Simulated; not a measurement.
Results of a calculation; reference values are marked as such.
All-electron atom: the protactinium ion Pa7+ in [Hg] 6p4. Code: a radial shooting solver on a logarithmic mesh with Libxc functionals. Model: scalar-relativistic Kohn-Sham, exchange-only LDA, spin-polarised, spherical densities, point nucleus; open shells are filled with parallel spins first (spin-orbit coupling, left out, can overturn this in heavy ions).

Unscreened Slater integrals over Kohn-Sham orbitals (cm^-1). They are taken over the spin-up orbitals.

| integral | value |
|---|---|
| F0(6p,6p) | 119560 |
| F2(6p,6p) | 66169 |
| F0(6p,6s) | 127580 |
| G1(6p,6s) | 81798 |
| F0(6p,5d) | 143110 |
| F2(6p,5d) | 51762 |
| G1(6p,5d) | 16031 |
| G3(6p,5d) | 15525 |
| F0(6s,6s) | 138600 |
| F0(6s,5d) | 161280 |
| G2(6s,5d) | 29301 |
| F0(5d,5d) | 220360 |
| F2(5d,5d) | 117070 |
| F4(5d,5d) | 79805 |

Derived for the open shells (J is the average intra-shell exchange parameter used in DFT+U). 6p: J = F2/5 = 13230 cm^-1.

Cost: the run behind this took 0.34 s (wall time) on one thread (processor not recorded).
